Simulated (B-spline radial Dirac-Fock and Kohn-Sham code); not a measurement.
**Form factor and incoherent scattering function of Cm³³⁺**

System: curium as Cm³³⁺, [Kr] 4d10 4f14 5s2 5p1.

Calculated with a radial finite-basis atomic code, using configuration-average Dirac-Fock orbitals. f₀ is the Fourier transform of the spherical electron density, S the Waller-Hartree incoherent function, and s = sin θ/λ. The electron scattering factor follows from the Mott-Bethe formula f_e = 0.023934 Å⁻¹·(Z − f₀)/s².

```tsv
s (Å⁻¹)	f₀	S	f_e (Å)
0	63.000	0.000	–
0.05	62.903	0.084	316.858
0.07	62.810	0.164	162.117
0.08	62.752	0.213	124.337
0.1	62.613	0.332	79.908
0.13	62.349	0.557	47.658
0.16	62.018	0.835	31.771
0.2	61.477	1.283	20.657
0.25	60.649	1.955	13.538
0.32	59.227	3.068	8.595
0.4	57.276	4.520	5.793
0.49	54.747	6.291	4.112
0.62	50.670	8.936	2.822
0.77	45.687	11.944	2.031
0.97	39.181	15.753	1.445
1.21	32.283	19.974	1.042
1.51	25.554	24.651	0.739
1.89	19.860	29.720	0.510
2.36	15.868	35.149	0.344
2.95	13.081	40.788	0.228
3.69	10.445	45.811	0.150
4.61	7.736	49.867	0.099
5.77	5.715	53.294	0.065
```

f₀ starts at the number of electrons, 63, and has fallen to half at s ≈ 1.24 Å⁻¹. The sum of ⟨r²⟩ over the electrons is 5.278 bohr². For an ion f_e diverges as s goes to zero, because of the net charge.
